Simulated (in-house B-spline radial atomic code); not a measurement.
A calculation on Ts⁺ (with a hole in an inner shell): its settings, and results tabulated from the run. Computed with a radial B-spline atomic code at the basis-set limit: Dirac-Hartree-Fock, average of configuration, Fermi nucleus of rms radius 6.1289 fm.

Command:
```bash
python run_scf.py task.json out
```
Settings (nuclear radius in fm, mass in u):
```
Z                117
configuration    1s2 2s2 2p6 3s2 3p6 3d10 4s2 4p6 4d10 4f14 5s2 5p6 5d10 5f14 6s2 6p6 6d10 7s1 7p5
hamiltonian      dirac
method           hf
spin_polarised   False
nucleus          fermi
rms_radius       6.1289
atomic_mass      294.21084
speed_of_light   137.035999084
```

Output (hartree, bohr):
```
 radial grid: 80 intervals, B-splines of order 8, outer radius 60 bohr

 iter        energy (Eh)    residual
    1      -53478.655140    4.98e+00
    2      -53490.481303    4.14e-01
    3      -53491.105107    1.55e-01
    4      -53491.173287    6.37e-02
    5      -53491.182391    1.24e-02
    6      -53491.183222    1.30e-03
    7      -53491.183235    1.20e-04
    8      -53491.183236    2.75e-05
    9      -53491.183236    5.73e-06
   10      -53491.183236    5.20e-07

 total energy                    -53491.18324
 kinetic                           80625.2020
 electron-nucleus                -152043.7189
 electron-electron                 17927.3337

 first-order corrections (not in the total)
   Gaunt                           106.0174
   retardation                     -10.5234
   frequency dependence             -3.0821
   Uehling                         -43.6650
   Wichmann-Kroll                    2.8126
   recoil                            0.0443

 orbital      occ     eigenvalue          <r>       <r^2>       <1/r>       r_max    small
 1s1/2      2.000     -7988.2617   0.00898718 0.000119681     209.475    0.004635  2.31e-01
 2s1/2      2.000     -1669.9657    0.0367952  0.00168286     57.1168     0.03163  5.77e-02
 2p1/2      2.000     -1632.1128    0.0280644  0.00105421     58.6275     0.01983  5.88e-02
 2p3/2      4.000     -1116.4350    0.0423928  0.00219976     30.3046     0.03281  4.26e-02
 3s1/2      2.000      -457.1747    0.0983756   0.0112685     19.6708     0.09196  2.03e-02
 3p1/2      2.000      -437.7243    0.0904132  0.00973166     19.9184     0.08305  2.05e-02
 3p3/2      4.000      -311.2613     0.115883   0.0156932     12.4419      0.1079  1.58e-02
 3d3/2      4.000      -280.0138     0.098632   0.0114478     12.3143     0.08133  1.56e-02
 3d5/2      6.000      -259.8462     0.105354   0.0129332     11.3169     0.08726  1.47e-02
 4s1/2      2.000      -136.4323     0.211386   0.0507082     8.27005      0.2043  7.98e-03
 4p1/2      2.000      -126.5805     0.206353   0.0487747     8.25171      0.1982  7.94e-03
 4p3/2      4.000       -89.7093     0.251477   0.0720034     5.77024      0.2428  6.19e-03
 4d3/2      4.000       -74.1993     0.242538   0.0678411     5.59385      0.2289  5.93e-03
 4d5/2      6.000       -68.5364     0.254222   0.0743046     5.23446      0.2401  5.57e-03
 4f5/2      6.000       -48.2846     0.233177   0.0625768     5.01748      0.1951  5.19e-03
 4f7/2      8.000       -46.6145     0.238569   0.0653523     4.88515      0.1998  5.04e-03
 5s1/2      2.000       -38.5117     0.417331    0.195013     3.78963      0.4059  3.05e-03
 5p1/2      2.000       -33.8969     0.422034    0.200343     3.70378      0.4078  2.95e-03
 5p3/2      4.000       -23.0752     0.507113    0.288588     2.76702       0.489  2.25e-03
 5d3/2      4.000       -16.2210      0.53134    0.319608     2.56703       0.502  2.00e-03
 5d5/2      6.000       -14.7111     0.555516    0.348982     2.42118      0.5241  1.85e-03
 5f5/2      6.000        -6.3494     0.620292    0.443521     2.08309      0.5516  1.43e-03
 5f7/2      8.000        -6.0031     0.634359    0.463732     2.02925      0.5631  1.37e-03
 6s1/2      2.000        -8.7850     0.832898    0.773234     1.73122      0.7919  9.86e-04
 6p1/2      2.000        -6.9405     0.874564    0.855506     1.63507      0.8221  9.00e-04
 6p3/2      4.000        -4.3027      1.08249     1.30935     1.22586       1.003  6.00e-04
 6d3/2      4.000        -1.9408      1.29758     1.90708      1.0072       1.144  4.18e-04
 6d5/2      6.000        -1.6948      1.37542     2.14377     0.94071       1.206  3.69e-04
 7s1/2      1.000        -1.5275      1.87218     3.92691    0.710925        1.69  2.17e-04
 7p1/2      1.667        -0.9459      2.12935     5.10359    0.616432       1.876  1.64e-04
 7p3/2      3.333        -0.5591      2.86341     9.25006    0.439326       2.469  8.44e-05
```

Time taken, with all properties: 3.2 s on 1 thread of Arm Neoverse N1, with other jobs on the host.

For the Dirac Hamiltonian the kinetic term is c α·p + (β - 1)c².
